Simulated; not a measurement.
Problem. Valence configurations of Bh IV (all share [Rn]). Method: scalar-relativistic Kohn-Sham, r2SCAN, spin-unpolarised, spherical densities, finite nucleus; meta-GGA in the generalised Kohn-Sham scheme; Fermi nuclear charge, rms radius 5.97 fm (estimated from 0.836 A^(1/3) + 0.57 fm); computed with a radial shooting solver on a logarithmic mesh with Libxc functionals. Order these by energy: 5f14 6d4; 5f13 6d5; 5f14 6d3 7s1; 5f13.5 6d4.5; 5f13.5 6d4 7s0.5; 5f14 6d2 7s2; 5f13.5 6d4 7p0.5; 5f14 6d3.5 7p0.5; 5f14 6d3 7p1; 5f12.5 6d4 7s0.5 7p1.

Solution. From the lowest, in eV above it: 5f14 6d4 0.000; 5f14 6d3 7s1 0.278; 5f14 6d2 7s2 0.752; 5f14 6d3.5 7p0.5 5.481; 5f14 6d3 7p1 11.219; 5f13.5 6d4.5 18.092; 5f13.5 6d4 7s0.5 18.405; 5f13.5 6d4 7p0.5 23.898; 5f13 6d5 37.308; 5f12.5 6d4 7s0.5 7p1 72.004. NIST lists [Rn] 5f14 6d4 as the ground configuration; this level of theory agrees among the configurations tried. The energies are those of spherical spin-averaged densities, not of single terms.

Timing: 10 timed runs behind this needed 0.21 to 0.23 s of wall time each (median 0.22 s), on one thread of Arm Neoverse N1. The hosts were shared with other jobs.
